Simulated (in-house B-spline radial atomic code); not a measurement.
Inner levels of rutherfordium as electrons are removed. A shift is the extra binding of the orbital against the neutral atom ([Rn] 5f14 6d2 7s2). Computed with an all-electron radial atomic-structure program (B-spline basis): non-relativistic Hartree-Fock, average of the configuration, point nuclei.

For ions that NIST doesn't list, the configuration is carried over from the isoelectronic series.

This level leaves out relativity, spin-orbit splitting included, which matters for heavy ions.

```json
{"ion": "Rf25+", "configuration": "[Xe] 4f14 5d10 5f1", "shift of 3d (eV)": "642.29", "shift of 3p (eV)": "641.53", "shift of 4f (eV)": "627.56", "radius of 3d (bohr)": "0.1217", "radius of 3p (bohr)": "0.14104", "radius of 4f (bohr)": "0.27844", "Σ<r²> (bohr²)": "11.852", "change of density at nucleus (bohr⁻³)": "-39.314"}
{"ion": "Rf26+", "configuration": "[Xe] 4f14 5d10", "shift of 3d (eV)": "683.99", "shift of 3p (eV)": "683.14", "shift of 4f (eV)": "667.39", "radius of 3d (bohr)": "0.12169", "radius of 3p (bohr)": "0.14103", "radius of 4f (bohr)": "0.27814", "Σ<r²> (bohr²)": "11.226", "change of density at nucleus (bohr⁻³)": "-14.027"}
{"ion": "Rf27+", "configuration": "[Xe] 4f14 5d9", "shift of 3d (eV)": "728.72", "shift of 3p (eV)": "727.57", "shift of 4f (eV)": "709.78", "radius of 3d (bohr)": "0.12168", "radius of 3p (bohr)": "0.14101", "radius of 4f (bohr)": "0.27777", "Σ<r²> (bohr²)": "10.682", "change of density at nucleus (bohr⁻³)": "21.969"}
{"ion": "Rf28+", "configuration": "[Xe] 4f14 5d8", "shift of 3d (eV)": "774.11", "shift of 3p (eV)": "772.65", "shift of 4f (eV)": "752.73", "radius of 3d (bohr)": "0.12167", "radius of 3p (bohr)": "0.14099", "radius of 4f (bohr)": "0.2774", "Σ<r²> (bohr²)": "10.152", "change of density at nucleus (bohr⁻³)": "58.944"}
{"ion": "Rf29+", "configuration": "[Xe] 4f14 5d7", "shift of 3d (eV)": "820.16", "shift of 3p (eV)": "818.37", "shift of 4f (eV)": "796.23", "radius of 3d (bohr)": "0.12165", "radius of 3p (bohr)": "0.14097", "radius of 4f (bohr)": "0.27701", "Σ<r²> (bohr²)": "9.6363", "change of density at nucleus (bohr⁻³)": "96.915"}
{"ion": "Rf30+", "configuration": "[Xe] 4f14 5d6", "shift of 3d (eV)": "866.87", "shift of 3p (eV)": "864.73", "shift of 4f (eV)": "840.28", "radius of 3d (bohr)": "0.12163", "radius of 3p (bohr)": "0.14094", "radius of 4f (bohr)": "0.27661", "Σ<r²> (bohr²)": "9.1339", "change of density at nucleus (bohr⁻³)": "135.86"}
{"ion": "Rf31+", "configuration": "[Xe] 4f14 5d5", "shift of 3d (eV)": "914.23", "shift of 3p (eV)": "911.73", "shift of 4f (eV)": "884.87", "radius of 3d (bohr)": "0.12162", "radius of 3p (bohr)": "0.14092", "radius of 4f (bohr)": "0.2762", "Σ<r²> (bohr²)": "8.6443", "change of density at nucleus (bohr⁻³)": "175.8"}
{"ion": "Rf32+", "configuration": "[Xe] 4f14 5d4", "shift of 3d (eV)": "962.24", "shift of 3p (eV)": "959.36", "shift of 4f (eV)": "929.99", "radius of 3d (bohr)": "0.1216", "radius of 3p (bohr)": "0.1409", "radius of 4f (bohr)": "0.27578", "Σ<r²> (bohr²)": "8.167", "change of density at nucleus (bohr⁻³)": "216.71"}
{"ion": "Rf33+", "configuration": "[Xe] 4f14 5d3", "shift of 3d (eV)": "1010.9", "shift of 3p (eV)": "1007.61", "shift of 4f (eV)": "975.65", "radius of 3d (bohr)": "0.12158", "radius of 3p (bohr)": "0.14087", "radius of 4f (bohr)": "0.27535", "Σ<r²> (bohr²)": "7.7015", "change of density at nucleus (bohr⁻³)": "258.61"}
{"ion": "Rf34+", "configuration": "[Xe] 4f14 5d2", "shift of 3d (eV)": "1060.19", "shift of 3p (eV)": "1056.49", "shift of 4f (eV)": "1021.85", "radius of 3d (bohr)": "0.12156", "radius of 3p (bohr)": "0.14085", "radius of 4f (bohr)": "0.27491", "Σ<r²> (bohr²)": "7.2474", "change of density at nucleus (bohr⁻³)": "301.48"}
{"ion": "Rf35+", "configuration": "[Xe] 4f14 5d1", "shift of 3d (eV)": "1110.13", "shift of 3p (eV)": "1105.99", "shift of 4f (eV)": "1068.56", "radius of 3d (bohr)": "0.12154", "radius of 3p (bohr)": "0.14082", "radius of 4f (bohr)": "0.27446", "Σ<r²> (bohr²)": "6.8042", "change of density at nucleus (bohr⁻³)": "345.33"}
{"ion": "Rf36+", "configuration": "[Xe] 4f14", "shift of 3d (eV)": "1160.69", "shift of 3p (eV)": "1156.11", "shift of 4f (eV)": "1115.8", "radius of 3d (bohr)": "0.12151", "radius of 3p (bohr)": "0.1408", "radius of 4f (bohr)": "0.274", "Σ<r²> (bohr²)": "6.3716", "change of density at nucleus (bohr⁻³)": "390.16"}
{"ion": "Rf37+", "configuration": "[Kr] 4d10 4f14 5s2 5p5", "shift of 3d (eV)": "1212.37", "shift of 3p (eV)": "1207.14", "shift of 4f (eV)": "1164.29", "radius of 3d (bohr)": "0.12149", "radius of 3p (bohr)": "0.14078", "radius of 4f (bohr)": "0.27353", "Σ<r²> (bohr²)": "5.968", "change of density at nucleus (bohr⁻³)": "439.01"}
```

Time and hardware: 14 timed runs behind this took 0.07 to 0.24 s of wall time each (median 0.11 s), on one thread (processor not recorded).
